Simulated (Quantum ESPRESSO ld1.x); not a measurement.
Values are calculated unless marked as measured or tabulated.
Species: Np+. Configuration: [Rn] 5f4 7s1 7p1 (not the ground configuration). Level of theory: Dirac Kohn-Sham, PW91, spin-unpolarised, spherical densities, point nucleus; open shells are shared between the two j in proportion to 2j + 1 (ld1.x of Quantum ESPRESSO 7.5).

X-ray form factor f0, the Fourier transform of the density (f0(0) = 92):

sin(theta)/lambda (1/angstrom)  f0 (electrons)
0.05                                    90.434
0.1                                     86.808
0.15                                    82.535
0.2                                     78.109
0.25                                    73.707
0.3                                     69.500
0.4                                     62.081
0.5                                     55.967
0.6                                     50.798
0.8                                     42.399
1                                       35.960
1.25                                    29.745
1.5                                     24.814
2                                       18.035

Time and hardware: the calculation behind this needed 0.92 s on one thread (processor not recorded).
